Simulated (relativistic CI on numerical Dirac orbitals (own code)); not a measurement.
**What each ingredient does to the levels of Th22+**

Base calculation: Dirac-Coulomb-Breit CI, separate exchange-only KLI orbitals for each configuration, model QED, unscaled Slater integrals.

CI space (outside the closed core [Kr] 4d10): 4f14 5s2 5p6, 4f14 5s2 5p5 5d, 4f14 5s 5p6 5d, 4f14 5s2 5p5 5f, 4f14 5s 5p6 5f, 4f14 5s2 5p5 5g, 4f14 5s2 5p5 6s, 4f14 5s 5p6 5g, 4f14 5s2 5p5 6p, 4f13 5s2 5p6 5d, 4f14 5s2 5p5 6d, 4f14 5s 5p6 6s, 4f14 5s 5p6 6p, 4f14 5s2 5p5 7s, 4f14 5s2 5p5 6f, 4f14 5s2 5p5 7p, 4f14 5p6 5d2, 4f14 5p5 5d3, 4f14 5p5 5d2 5f, 4f14 5p5 5d2 5g, 4f14 5p5 5d2 6s, 4f14 5p6 5f2, 4f14 5p5 5d 5f2, 4f14 5p5 5f3, 4f14 5p5 5f2 5g, 4f14 5p5 5f2 6s, 4f14 5p6 5g2, 4f14 5p5 5d 5g2, 4f14 5p5 5f 5g2, 4f14 5p5 5g3, 4f14 5p5 5g2 6s. Double excitations out of closed p, d and f shells are left out; levels of such configurations are missing from the list, as are those of other unlisted configurations, and high levels can miss mixing partners. These lack a partner that the ground configuration has and come out too high: 4f14 5s2 5p5 6p, 4f13 5s2 5p6 5d, 4f14 5s2 5p5 6d, 4f14 5s2 5p5 7s, 4f14 5s2 5p5 6f.

Variants: (1) valence Slater integrals scaled by 0.9; (2) configuration mixing switched off. Shifts of the energy above 4f14 5s2 5p6 1S_0, in cm⁻¹, for the lowest level and the first level of each name with at least 55 % of one term (blank where a level changes its place among those of its configuration and J or its character, or is not in the variant):

| Level | Base | Δ(1) | Δ(2) |
| --- | --- | --- | --- |
| 4f14 5s2 5p6 1S_0 | 0 | 0 | 0 |
| 4f14 5s2 5p5 5d 3P°_0 | 725451 | +4372 | -618 |
| 4f14 5s2 5p5 5d 3P°_1 | 746055 | +2942 | -611 |
| 4f14 5s2 5p5 5d 3F°_3 | 761143 | +1014 | +889 |
| 4f14 5s2 5p5 5d 3F°_4 | 819754 | +2754 | +1724 |
| 4f14 5s2 5p5 5d 3D°_3 | 857773 | -1272 | -457 |
| 4f14 5s2 5p5 5d 3F°_2 | 1196757 | +1985 | +1738 |
| 4f14 5s2 5p5 5d 1P°_1 | 1295009 |  | +1278 |
| 4f14 5s2 5p5 6s 3P°_2 | 1754696 | +546 | +543 |
| 4f14 5s2 5p5 6s 1P°_1 | 1764605 | -464 | +482 |
| 4f14 5s2 5p5 5f 3G_4 | 1792287 | +647 | +662 |
| 4f14 5s2 5p5 5f 3G_5 | 1796936 | +1792 | +934 |
| 4f14 5s2 5p5 5f 3F_4 | 1826589 | -1284 | -113 |
| 4f14 5s2 5p5 6p 1P_1 | 2155256 | +636 | +307 |
| 4f14 5s2 5p5 6p 3D_3 | 2156570 | +413 | -1400 |
| 4f14 5s2 5p5 6p 3P_2 | 2170716 | -1020 | -1437 |
| 4f14 5s2 5p5 6p 1S_0 | 2196103 | -3513 | -477 |
| 4f14 5s2 5p5 6s 3P°_0 | 2203198 | +934 | +2329 |
| 4f14 5s2 5p5 6s 3P°_1 | 2208768 | +244 | +1189 |
| 4f14 5s2 5p5 5f 3G_3 | 2237742 | +861 |  |
| 4f13 5s2 5p6 5d 3P°_2 | 2350741 | +1864 | -1591 |
| 4f13 5s2 5p6 5d 3P°_1 | 2430172 | +1597 | -1582 |

At this charge energies of transitions that change n are usually good to better than 1 %, and those within a shell (Δn = 0) to a few per cent.

Ionisation energy from the two ground configurations alone: base 631.456 eV. The NIST ASD value (theoretical) is 650 eV. The gap of more than 2 % comes from missing correlation, or from a tabulated value that is itself an estimate.

LS names give the leading component of a level, which can be under half, so a name can repeat, a term be missing and a line seem to break the LS rules.

Timing: 3 timed runs behind this took 4.4 to 4.6 s of wall time each, on one thread of Intel Xeon 6975P-C (Granite Rapids). The hosts were shared, so the times are rough.
